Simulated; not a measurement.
Effect of the nuclear size on neutral thorium, [Rn] 6d2 7s2. Method: Dirac Kohn-Sham, relativistic LDA (MacDonald-Vosko exchange, VWN5 correlation), spin-unpolarised, spherical densities, finite nucleus; open shells are shared between the two j in proportion to 2j + 1; Fermi nuclear charge, rms radius 5.7848 fm; computed with a radial shooting solver on a logarithmic mesh with Libxc functionals. The rms radius is varied about that value; shifts are against it.

rms radius (fm)  total energy shift (eV)  density at nucleus (e/bohr^3)  1s1/2 shift (meV)  2s1/2 shift (meV)  6s1/2 shift (meV)  6p1/2 shift (meV)  7s1/2 shift (meV)  6d5/2 shift (meV)  7p1/2 (empty) shift (meV)
4.9634                             -78.7                      5.566e+06             -30500              -5020              -13.9               1.21              -1.24               1.14                      0.465
5.3856                             -38.9                      5.327e+06             -15100              -2480              -6.90              0.597             -0.614              0.566                      0.230
5.7848                                 0                      5.126e+06              0.000              0.000              0.000              0.000              0.000              0.000                      0.000
6.2881                              50.9                      4.902e+06              19700               3250               9.01             -0.778              0.803             -0.739                     -0.300
6.3806                              60.5                      4.863e+06              23400               3860               10.7             -0.924              0.954             -0.878                     -0.357

Slopes of the eigenvalues against <r^2> in GHz/fm^2, as finite differences over the two radii next to the reference (eigenvalue slopes, not the field-shift constants of lines): 1s1/2 798000, 2s1/2 131000, 6s1/2 365, 6p1/2 -31.6, 7s1/2 32.5, 6d5/2 -29.9, 7p1/2 (empty) -12.2.

Run times: 5 timed runs behind this took 0.16 to 0.17 s of wall time each (median 0.17 s), on one thread (processor not recorded).
